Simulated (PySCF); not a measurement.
CF₃, SMILES F[C-](F)F, charge -1.

The structure is a stationary point at ωB97X-D3(BJ)/def2-SVPD.

Two levels are set side by side: PBE/def2-TZVPD (PySCF) and B3LYP/def2-TZVPD (PySCF). Same geometry, gas phase. Differences are taken from unrounded values.

```tsv
quantity	B3LYP
orbital gap (eV)	4.88
highest occupied level (eV)	-0.19
lowest empty level (eV)	4.69
mean polarisability (bohr³)	34.3
```

Q: What does PBE give, and how far is it from B3LYP? (An estimate is asked for; the answer gives what the named calculation found.)

A: 
```tsv
quantity	PBE	PBE minus B3LYP
orbital gap (eV)	3.42	-1.46
highest occupied level (eV)	0.99	1.18
lowest empty level (eV)	4.41	-0.28
mean polarisability (bohr³)	40.2	5.9
```

PBE's occupied levels lie high since its potential decays too fast outside the molecule; exact exchange lowers them and widens the gap. PBE's more diffuse valence density responds more strongly to a field. Differences between two approximate levels are no errors against the true value.

Rough cost on one machine, each run with all the roots and properties that it gave: B3LYP against PBE within a factor of 2.
